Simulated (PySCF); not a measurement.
Compound: C₆H₁₁FSi.
Structure used (GFN2-xTB), in Å, numbered top down from 1:
```xyz
19
C6H11FSi angstrom
F     -1.7886    0.4288   -2.3665
C     -1.5638   -0.1859   -1.1447
C     -2.5842    0.2313   -0.0773
C     -1.6354    0.5115    1.1030
Si    -0.1168    0.5007   -0.0634
C      1.3054   -0.6551    0.3369
C      2.6206   -0.4871   -0.3744
C      2.5049   -0.1066    1.0608
H     -1.5739   -1.2590   -1.3537
H     -3.0817    1.1426   -0.4042
H     -3.3447   -0.5206    0.1279
H     -1.8701    1.4270    1.6385
H     -1.6472   -0.3005    1.8276
H      0.3364    1.8208   -0.5078
H      1.0446   -1.6769    0.5882
H      3.1802   -1.3750   -0.6278
H      2.7081    0.3009   -1.1062
H      2.9852   -0.7303    1.7997
H      2.5113    0.9426    1.3126
```

The closed-shell SCF was solved with PySCF and density fitting under several settings on one GFN2-xTB geometry (grid level 2 and gas phase unless stated).

| settings | basis functions | SCF cycles | E (Eh) | HOMO (eV) | LUMO (eV) | dipole (D) |
| --- | --- | --- | --- | --- | --- | --- |
| KT2/6-311G** | 218 | 15 | -632.6894 | -6.00 | -0.44 | 2.29 |
| HCTH407/6-31G | 98 | 13 | -624.4088 | -5.95 | 0.07 | 2.50 |

Task: Estimate the row for these settings: OPBE/6-31++G**.

Result: 
| settings | basis functions | SCF cycles | E (Eh) | HOMO (eV) | LUMO (eV) | dipole (D) |
| --- | --- | --- | --- | --- | --- | --- |
| OPBE/6-31++G** | 214 | 14 | -624.3678 | -5.97 | -0.63 | 2.47 |

Task: Over all rows, what range does the HOMO–LUMO gap span?

Result: From 5.34 eV (OPBE/6-31++G**) to 6.02 eV (HCTH407/6-31G). The functional of the narrowest has no exact exchange, that of the widest no exact exchange.

Whole jobs, the steps after the SCF included, on one thread of an Arm Neoverse V1, on a shared host:

```csv
settings,work after the SCF,wall time,peak memory
KT2/6-311G**,"3 singlets by TDA, polarisability",47 s,0.73 GiB
HCTH407/6-31G,"shieldings, ring-centre shieldings",21 s,0.64 GiB
OPBE/6-31++G**,"shieldings, ring-centre shieldings, charges and field gradients",58 s,0.87 GiB
```

Cycle counts include a coarse-grid stage where the run had one. All basis functions are spherical, in the Pople sets too. KT2 was designed for NMR shieldings or shifts; total energies of different functionals aren't comparable.

One conformer stands for the species.
